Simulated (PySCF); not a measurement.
C5H8BNO2.
Geometry (PBE0-D3(BJ)/def2-SVP, Å), atoms numbered from 1 in this order:
```xyz
17
C5H8BNO2 angstrom
N      3.4310   -1.3790   -0.1119
C      2.7227   -0.4765    0.0380
C      1.7918    0.6257    0.2267
C      0.3632    0.1482    0.4912
C     -0.2317   -0.6525   -0.6549
C     -1.7007   -0.9110   -0.3866
O     -2.3905    0.2883   -0.1007
B     -1.7344    1.3398    0.4453
O     -0.4038    1.3048    0.7489
H      2.1231    1.2446    1.0748
H      1.8005    1.2700   -0.6675
H      0.3712   -0.4768    1.4035
H      0.3119   -1.6010   -0.7842
H     -0.1203   -0.0799   -1.5923
H     -2.1844   -1.3781   -1.2576
H     -1.8218   -1.6047    0.4643
H     -2.3427    2.3532    0.6731
```

Method: TDDFT CAM-B3LYP/def2-SVPD, vertical, gas phase, core orbitals frozen in the response (PySCF 2.14.0, density-fitted response routines).

Transition dipole moments from the ground state, in atomic units and in the frame of the coordinates above (overall signs are arbitrary), for the states with f of 0.002 or more among the lowest 10:

```json
{"state": "S3", "E (eV)": "8.007", "μx": "0.230", "μy": "0.070", "μz": "0.013"}
{"state": "S4", "E (eV)": "8.036", "μx": "-0.218", "μy": "-0.104", "μz": "-0.119"}
{"state": "S6", "E (eV)": "8.431", "μx": "-0.338", "μy": "-0.086", "μz": "-0.179"}
{"state": "S7", "E (eV)": "8.599", "μx": "0.187", "μy": "0.115", "μz": "0.048"}
{"state": "S8", "E (eV)": "8.701", "μx": "0.009", "μy": "-0.230", "μz": "0.308"}
{"state": "S10", "E (eV)": "8.997", "μx": "-0.070", "μy": "0.056", "μz": "0.070"}
```

**Question.** Work out the oscillator strengths.

**Answer.** f = (2/3) ΔE |μ|² with ΔE in hartree (27.2114 eV).

| state | \|μ\|² (au) | \|μ\| (D) | f |
| --- | --- | --- | --- |
| S3 | 0.058 | 0.61 | 0.011 |
| S4 | 0.072 | 0.68 | 0.014 |
| S6 | 0.154 | 1.00 | 0.032 |
| S7 | 0.050 | 0.57 | 0.011 |
| S8 | 0.148 | 0.98 | 0.032 |
| S10 | 0.013 | 0.29 | 0.003 |

**Question.** Which bond between heavy atoms lies closest to the direction of the S6 transition dipole?

**Answer.** B8–O9, at 21° from it; next C4–C5, C3–C4 and C5–C6 at 37°.

**Question.** What angle do the transition dipoles of S6 and S8 make?

**Answer.** |cos θ| = |μa·μb| / (|μa| |μb|) = 0.25, so θ ≈ 75° (taken between 0 and 90°, since the signs are arbitrary).

All these states lie below the vertical ionisation energy of 11.12 eV (ΔSCF).

On Arm Neoverse V1, one thread, on a shared host, this took 6.6 min of wall time (with the writing of density and orbital grids) and 1.5 GiB of memory at its peak.

One conformer stands for the species.
